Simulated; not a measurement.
The numbers below are computed, except where a source is named.
Species: Ac2+. Configuration: [Rn] 7s(up 0.75, down 0.25) (fractional occupations, a model configuration).

Code: a radial shooting solver on a logarithmic mesh with Libxc functionals. Model: scalar-relativistic Kohn-Sham, PBEsol, spin-polarised, spherical densities, point nucleus.

Energy parts (hartree):
| part | energy |
|---|---|
| total | -25696.8170 |
| kinetic | 29856.4853 |
| electron-nucleus | -64704.4906 |
| Hartree | 9589.1887 |
| exchange-correlation | -438.0003 |

Orbitals (lengths in bohr, moments of r in powers of bohr; <r^-3> diverges for s and p1/2):
orbital  occ.  eigenvalue (hartree)   <1/r>       <r^4>      <r>  <r^-3>
1s up       1             -3935.994   116.0   2.327e-07  0.01432       -
1s down     1             -3935.994   116.0   2.327e-07  0.01432       -
2s up       1             -727.0500   27.30  0.00003240  0.06017       -
2s down     1             -727.0499   27.30  0.00003240  0.06017       -
2p up       3             -610.3947   23.15  0.00002866  0.05563   41320
2p down     3             -610.3946   23.15  0.00002866  0.05563   41320
3s up       1             -181.6896   10.08    0.001148   0.1552       -
3s down     1             -181.6895   10.08    0.001148   0.1552       -
3p up       3             -149.0388   8.907    0.001340   0.1588    9893
3p down     3             -149.0387   8.907    0.001340   0.1588    9893
3d up       5             -119.3284   8.296    0.001032   0.1442    1131
3d down     5             -119.3283   8.296    0.001032   0.1442    1131
4s up       1             -45.52415   4.385     0.02371   0.3377       -
4s down     1             -45.52399   4.385     0.02371   0.3377       -
4p up       3             -34.84964   3.883     0.03257   0.3626    2552
4p down     3             -34.84947   3.883     0.03257   0.3626    2552
4d up       5             -23.64034   3.506     0.04161   0.3774   263.8
4d down     5             -23.64014   3.506     0.04161   0.3774   263.8
4f up       7             -11.57767   3.154     0.05186   0.3788   57.68
4f down     7             -11.57747   3.154     0.05186   0.3788   57.68
5s up       1             -10.17863   1.945      0.4563   0.7138       -
5s down     1             -10.17828   1.945      0.4562   0.7137       -
5p up       3              -6.95544   1.680      0.7585   0.8046   573.0
5p down     3              -6.95499   1.680      0.7583   0.8046   573.0
5d up       5              -3.46497   1.372       1.685   0.9606   46.64
5d down     5              -3.46426   1.372       1.684   0.9606   46.65
6s up       1              -2.00956  0.8227       11.44    1.592       -
6s down     1              -2.00809  0.8231       11.38    1.591       -
6p up       3              -1.24632  0.6613       26.44    1.944   91.85
6p down     3              -1.24296  0.6633       25.97    1.938   92.47
7s up    0.75              -0.54718  0.3436       317.4    3.679       -
7s down  0.25              -0.53078  0.3438       320.8    3.682       -

The highest occupied level is 7s down at -14.443 eV. Spin moment in Bohr magnetons: 0.5. Summed over all electrons, <r^2> = 67.68 bohr^2, which gives a Langevin (diamagnetic) susceptibility term of -53.6 x 10^-6 cm^3/mol.

Time and hardware: the calculation behind this took 0.48 s (wall time) on one thread (processor not recorded).
